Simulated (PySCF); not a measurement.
A PySCF script (with the pyscf-properties extension) for the NMR shieldings of `N#Cc1cc(F)pcn1`, C$_{5}$H$_{2}$FN$_{2}$P, on a GFN2-xTB geometry:

```python
import basis_set_exchange as bse
import numpy as np
from pyscf import gto, dft
from pyscf.prop import nmr

atoms = """
N     0.300038    3.393898   -0.224264
C     0.293507    2.250582   -0.161518
C     0.239181    0.832065   -0.078037
C    -1.006417    0.226277    0.116445
C    -1.112738   -1.142378    0.203330
F    -2.344715   -1.655671    0.390564
P     0.193997   -2.299208    0.095702
C     1.469182   -1.115433   -0.132787
N     1.392488    0.183041   -0.192432
H    -1.895374    0.835065    0.199244
H     2.476276   -1.505568   -0.242210
"""
names = dict.fromkeys(["N", "C", "F", "P", "H"], "pcSseg-1")
basis = {el: gto.basis.parse(bse.get_basis(n, elements=[el], fmt="nwchem")) for el, n in names.items()}
mol = gto.M(atom=atoms, basis=basis, charge=0, verbose=0)
mf = dft.RKS(mol, xc="PBE0")
mf.grids.level = 2
mf.grids.alignment = dft.numint.BLKSIZE   # the property module wants whole blocks of grid points
mf.conv_tol = 1e-9
mf.kernel()

calc = nmr.RKS(mf)   # GIAO
C = mf.mo_coeff
Co = C[:, mf.mo_occ > 0]
resp = mf.gen_response(singlet=True, hermi=2)
def vind(x):   # induced exchange potential for any number of trial vectors
    d = np.einsum("pi,xij,qj->xpq", C, 2 * x.reshape(-1, C.shape[1], Co.shape[1]), Co, optimize=True)
    return np.einsum("xpq,pi,qj->xij", resp(d - d.transpose(0, 2, 1)), C, Co, optimize=True).ravel()
mo1, _ = nmr.rhf.solve_mo1(calc, with_cphf=vind)
sigma = calc.kernel(mo1)
for i, s in enumerate(sigma):   # ppm
    w = np.linalg.eigvalsh((s + s.T) / 2)
    print("%2d %-2s iso %8.1f  s11 %8.1f  s22 %8.1f  s33 %8.1f" % (i, mol.atom_pure_symbol(i), w.mean(), *w))
```

Question: What are the results?

Answer: 
```
 0 N  iso    -55.9  s11   -208.7  s22   -195.0  s33    236.2
 1 C  iso     64.0  s11    -54.5  s22    -43.6  s33    290.0
 2 C  iso     46.6  s11    -49.7  s22     55.1  s33    134.5
 3 C  iso     63.0  s11    -30.1  s22     54.5  s33    164.5
 4 C  iso    -33.0  s11   -187.8  s22      8.4  s33     80.5
 5 F  iso    224.7  s11    117.4  s22    205.9  s33    350.7
 6 P  iso    128.2  s11   -118.6  s22    -25.2  s33    528.4
 7 C  iso     -5.4  s11   -168.1  s22      9.8  s33    142.1
 8 N  iso   -106.1  s11   -479.0  s22   -161.7  s33    322.4
 9 H  iso     24.0  s11     20.3  s22     23.1  s33     28.5
10 H  iso     21.1  s11     18.2  s22     18.6  s33     26.4
```

These numbers come from an equivalent density-fitted implementation of the same equations, which agrees with the script to about 0.01 ppm for H and up to a few tenths of a ppm for heavy atoms, so last digits may differ.

Question: Turn these shieldings into chemical shifts. Chemical shifts δ = σref − σ; 15N (267.73 ppm) vs NH3; 13C (186.93 ppm) and 1H (31.72 ppm) vs TMS; CFCl3 for 19F (170.95 ppm); 31P (318.38 ppm) vs H3PO4, all at this level.

Answer: Averaging equivalent atoms: N 8: 373.8; N 0: 323.6; C 4: 219.9; C 7: 192.3; C 2: 140.3; C 3: 123.9; C 1: 123.0; F 5: -53.7; P 6: 190.1; H 10: 10.66; H 9: 7.74 ppm. Unscaled 19F shifts against computed CFCl3 carry errors that often reach 10 to 50 ppm. Experimental scales use liquid or dissolved standards, which lie at an offset from isolated NH3 (liquid NH3: subtract about 20 ppm) and H3PO4. Unscaled 15N shifts of sp2 nitrogen come out 20 to 40 ppm too high even then.

Size and cost of the density-fitted run: 170 basis functions, about 50 core-seconds.
